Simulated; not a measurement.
The numbers below are computed, except where a source is named.
Species: Pd+. Configuration: [Ar] 3d10 4p6 4d9 5s2 (not the ground configuration). Code: a radial shooting solver on a logarithmic mesh with Libxc functionals. Model: scalar-relativistic Kohn-Sham, r2SCAN, spin-polarised, spherical densities, finite nucleus; open shells are filled with parallel spins first (spin-orbit coupling, left out, can overturn this in heavy ions); meta-GGA in the generalised Kohn-Sham scheme; Fermi nuclear charge, rms radius 4.5318 fm.

Unscreened Slater integrals over Kohn-Sham orbitals (eV). They are taken over the spin-up orbitals.

| integral | value |
|---|---|
| F0(5s,5s) | 9.3898 |
| F0(5s,4d) | 11.463 |
| G2(5s,4d) | 1.7552 |
| F0(5s,4p) | 11.822 |
| G1(5s,4p) | 0.76607 |
| F0(4d,4d) | 19.027 |
| F2(4d,4d) | 9.5323 |
| F4(4d,4d) | 6.2547 |
| F0(4d,4p) | 21.130 |
| F2(4d,4p) | 10.517 |
| G1(4d,4p) | 13.258 |
| G3(4d,4p) | 8.1341 |
| F0(4p,4p) | 24.070 |
| F2(4p,4p) | 12.677 |

Derived for the open shells (J is the average intra-shell exchange parameter used in DFT+U). 4d: Racah B = F2/49 - 5 F4/441 = 0.1236 eV, C = 35 F4/441 = 0.4964 eV, C/B = 4.02, F4/F2 = 0.656, J = (F2 + F4)/14 = 1.128 eV.

Timing: the run behind this took 0.24 s on one thread (processor not recorded).
